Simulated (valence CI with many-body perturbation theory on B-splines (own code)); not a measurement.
Level structure of Rf XXIII

Method: valence CI with perturbative core correlation (CI+MBPT): four valence electrons over a frozen Dirac-Fock core [Xe] 4f14 5d10, radial functions for each j: 8 s, 8 p, 9 d, 9 f, 6 g, 3 h, 2 i, with the one-electron correlation potential Σ1 (screened to all orders), the two-electron term Σ2, the three-electron term Σ3, Breit, model QED; selected single and double excitations, second order for the rest (own B-spline code, finite nucleus).

No measured spectrum was set against this ion. As an estimate, terms of the open shell hold to a few per cent of their energy, and close levels can change places; configurations with another count of f electrons can be misplaced by thousands of cm⁻¹. Core correlation moves these levels by up to 15000 cm⁻¹, and in measured spectra 5 to 20 % of such shifts remained as error; rates that hang on mixing are uncertain with them. The start configuration was taken from a lighter ion of the sequence.

Levels 46 to 67 of 67, with energies above the lowest level, (5f5/2^2 6s^2) J=4. "Leading %" is the weight of the configuration and term that name the level; weights of strongly mixed levels are sums over their largest components and can fall short. In the jj column 3d3/2^4 stands for four electrons in 3d with j = 3/2. Lifetimes count E1, E2, E3, M1 and M2 decay at the calculated energies, and are blank where another channel may lead or the interval is too uncertain; long ones can be off by a factor of two.

```
No.  Configuration  Term  J  E (cm⁻¹)  Leading %  Second component  Lifetime      g               Leading jj
 46          5f³6s   ³I°  6    172850         46    26 % 5f³6s ³K°   66.5 μs  1.004  5f5/2 5f7/2^2 6s (82 %)
 47          5f³6s   ³H°  4    174500         43    26 % 5f³6s ³G°    648 ns  0.979  5f5/2^2 5f7/2 6s (78 %)
 48          5f³6s   ³H°  5    175590         41    28 % 5f³6s ⁵G°   2.34 μs  1.148  5f5/2 5f7/2^2 6s (88 %)
 49          5f³6s   ⁵F°  4    177830         30    27 % 5f³6s ¹G°   1.50 μs  1.143  5f5/2 5f7/2^2 6s (84 %)
 50          5f³6s   ³L°  8    177870         41    41 % 5f³6s ⁵I°   1.37 ms  1.111  5f5/2 5f7/2^2 6s (46 %)
 51          5f³6s   ³H°  6    182550         54    30 % 5f³6s ³I°   2.51 μs  1.115  5f5/2 5f7/2^2 6s (85 %)
 52          5f³6s   ³D°  3    183400         37    21 % 5f³6s ³G°    773 ns  1.122  5f5/2 5f7/2^2 6s (90 %)
 53          5f³6s   ³D°  2    183610         31    19 % 5f³6s ³P°    585 ns  1.297  5f5/2 5f7/2^2 6s (70 %)
 54          5f³6s   ⁵D°  4    185590         42    15 % 5f³6s ³H°   1.64 μs  1.235  5f5/2 5f7/2^2 6s (68 %)
 55          5f³6s   ¹H°  5    188170         39    29 % 5f³6s ³H°   1.44 μs  1.028  5f5/2 5f7/2^2 6s (87 %)
 56          5f³6s   ⁵D°  4    188290         37    27 % 5f³6s ³G°   4.22 μs  1.191  5f5/2 5f7/2^2 6s (71 %)
 57          5f³6s   ³I°  7    188570         50    40 % 5f³6s ³L°   87.9 μs  1.024  5f5/2 5f7/2^2 6s (90 %)
 58          5f³6s   ³S°  1    189110         37    30 % 5f³6s ³D°    600 ns  1.223  5f5/2 5f7/2^2 6s (94 %)
 59          5f³6s   ³P°  0    190940         66    33 % 5f³6s ⁵D°    986 ns         5f5/2 5f7/2^2 6s (99 %)
 60          5f³6s   ⁵G°  6    191800         37    32 % 5f³6s ³I°    614 ns  1.171  5f5/2 5f7/2^2 6s (86 %)
 61          5f³6s   ³F°  3    192540         48    32 % 5f³6s ³D°    972 ns  1.168  5f5/2 5f7/2^2 6s (96 %)
 62          5f³6s   ¹H°  5    193720         28    28 % 5f³6s ³H°    801 ns  1.112  5f5/2 5f7/2^2 6s (62 %)
 63        5f6s²6p    ³G  3    195380         72   20 % 5f6s²6p ¹F   10.2 μs  0.826  5f5/2 6s^2 6p1/2 (99 %)
 64          5f³6s   ¹D°  2    197050         36    30 % 5f³6s ³D°    424 ns  1.102  5f5/2 5f7/2^2 6s (88 %)
 65          5f³6s   ³D°  1    198430         32    22 % 5f³6s ¹P°    479 ns  1.093  5f5/2 5f7/2^2 6s (94 %)
 66          5f³6s   ³I°  7    198620         85     8 % 5f³6s ³K°    464 ns  1.122  5f5/2 5f7/2^2 6s (98 %)
 67          5f³6s   ³G°  4    199470         36    34 % 5f³6s ³H°    881 ns  1.018  5f5/2 5f7/2^2 6s (90 %)
```

Where two levels of one J and parity lie close, their mixing, g and order are uncertain.

The run behind this needed 7.4 min on one thread of Arm Neoverse V1. The host was shared, so the time is rough.
